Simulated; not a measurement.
Reactions of CdH₃NS (`[NH2][Cd][SH]`).

Isolated molecules relaxed with PBE0-D4/def2-TZVP; ΔE leaves out vibrations. CCSD(T)/CBS adds triple-zeta CCSD(T) − MP2 to the extrapolated MP2 energy (def2 sets, frozen cores). This one scheme is used for every species, atoms too. DFT in def2-TZVPP. No spin–orbit coupling; open shells (•) take unrestricted orbitals. Spin–orbit coupling would lower the free atoms: a little for S. def2 core potentials past Kr. Bonds to Br, Cd, Sn are less sure, by a few kJ/mol each and by 10 to 20 or more in all where they break to atoms, as the def2 sets lack core-valence functions. Scalar relativity is left out up to krypton. Each species was taken in one conformer, which may not be the lowest.

```tsv
reaction	HF/CBS(def2) (kJ/mol)	ωB97X-V (kJ/mol)	CCSD(T)/CBS(def2) (kJ/mol)
`[NH2][Cd][SH]` + H₂O → `[OH][Cd][SH]` + NH₃	-25	-19	-15
`[NH2][Cd][SH]` + `CC(C)[O][Sn][SH]` → `CC(C)[O][Cd][NH2]` + `[SH][Sn][SH]`	54	51	53
`[NH2][Cd][SH]` → Cd (atom) + 3 H• + N• + S•	966	1550	1528
`[NH2][Cd][SH]` + HCl → `[SH][Cd][Cl]` + NH₃	-166	-135	-133
`[NH2][Cd][SH]` + H₂O → `[NH2][Cd][OH]` + H₂S	93	83	88
`[NH2][Cd][SH]` + `S=C[SiH2]Br` → `[NH2][Cd][Br]` + `S=C[SiH2]S`	-34	-23	-19
`[NH2][Cd][SH]` + HBr → `[NH2][Cd][Br]` + H₂S	-76	-57	-55
`[NH2][Cd][SH]` + H–F → `[F][Cd][SH]` + NH₃	-75	-57	-46
`[NH2][Cd][SH]` + `O[SiH3]` → `[NH2][Cd][O][SiH3]` + H₂S	61	58	62
`[NH2][Cd][SH]` + `S[Si]Cl` → `[SH][Cd][SH]` + `N[Si]Cl`	-140	-116	-113
```

Largest T1 diagnostic: 0.016, for `[SH][Sn][SH]`.

Wall times of runs on species here (2 to 15 atoms): PBE0-D4/def2-TZVPP single point (22 runs), 0.15 to 13 s each on 2 to 4 threads, plus one NVIDIA H100 GPU for 2 of the runs; PBE0-D4/def2-TZVP vibrational analysis (20 runs), 0.8 s to 3 min each on 2 to 4 threads, plus one NVIDIA H100 GPU for one of the runs. They ran on various AMD EPYC, Arm Neoverse and Intel Xeon processors (where recorded). Some hosts and some GPUs were shared, and the program was a development build.
